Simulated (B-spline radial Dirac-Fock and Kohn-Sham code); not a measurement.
**Form factor and incoherent scattering function of Fm⁴³⁺**

System: fermium as Fm⁴³⁺, configuration [Kr] 4d10 4f11.

Method: configuration-average Dirac-Fock orbitals. Computed with a radial finite-basis atomic code. f₀ is the Fourier transform of the spherical electron density, S the Waller-Hartree incoherent function, and s = sin θ/λ.

| s (Å⁻¹) | f₀ | S |
| --- | --- | --- |
| 0 | 57.000 | 0.000 |
| 0.05 | 56.942 | 0.041 |
| 0.06 | 56.916 | 0.059 |
| 0.07 | 56.886 | 0.081 |
| 0.09 | 56.811 | 0.133 |
| 0.11 | 56.719 | 0.199 |
| 0.13 | 56.608 | 0.277 |
| 0.15 | 56.478 | 0.368 |
| 0.19 | 56.167 | 0.588 |
| 0.22 | 55.887 | 0.784 |
| 0.27 | 55.335 | 1.170 |
| 0.33 | 54.539 | 1.722 |
| 0.39 | 53.605 | 2.365 |
| 0.48 | 51.973 | 3.476 |
| 0.57 | 50.099 | 4.731 |
| 0.69 | 47.308 | 6.564 |
| 0.84 | 43.511 | 8.996 |
| 1.01 | 39.054 | 11.785 |
| 1.22 | 33.724 | 15.092 |
| 1.47 | 28.119 | 18.686 |
| 1.77 | 22.852 | 22.505 |
| 2.14 | 18.489 | 26.648 |
| 2.58 | 15.443 | 30.956 |

f₀ starts at the number of electrons, 57, and has fallen to half at s ≈ 1.45 Å⁻¹. The sum of ⟨r²⟩ over the electrons is 3.166 bohr².
